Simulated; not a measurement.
Reaction (formal exchange of groups at the Si–Te bond): `[CH3][AlH][Te][SiH3]` + `O[SiH]([SiH3])S` → `O[Si]([SiH3])([SiH3])S` + `[CH3][AlH][TeH]`

Computed with an electronic-structure code on PBE0-D4/def2-TZVP structures; ΔE is electronic, products minus reactants. CBS: MP2 limit from def2 TZ/QZ plus the TZ coupled-cluster correction, frozen cores. Functionals use def2-TZVPP. Elements past krypton have def2 core potentials. For Te outer-core shells are correlated without core-valence functions, which leaves a few kJ/mol of doubt a bond. Each species was taken in one conformer, which may not be the lowest.

**Question.** Is it downhill or uphill in electronic energy at CCSD(T)/CBS, and by how much? (Best estimate.)

**Answer.** The program gave: Uphill: ΔE = +60.3 kJ/mol.

**Question.** What do these levels give: PBE0-D4, PBE, HF/def2-TZVPP, CCSD/def2-TZVPP, MP2/def2-QZVPP, CCSD/CBS(def2)? (Best estimate.)

**Answer.** Computed: PBE0-D4 51.6, PBE 46.2, HF/def2-TZVPP 66.8, CCSD/def2-TZVPP 56.7, MP2/def2-QZVPP 70.3, CCSD/CBS(def2) 61.3 kJ/mol.

Largest T1 diagnostic among the species: 0.013.

From PBE to PBE0 (25 % exact exchange), in def2-TZVPP and without D4, ΔE moves by +6.1 kJ/mol.

Wall times of runs on species here (8 to 13 atoms): PBE0-D4/def2-TZVPP single point (4 runs), 3.1 to 5.5 s each; CCSD(T)/def2-TZVPP single point (4 runs), 86 s to 4.3 min each. They ran on 2 to 4 threads of various AMD EPYC, Arm Neoverse and Intel Xeon processors. The hosts were shared, so the times are rough. The program was a development build.
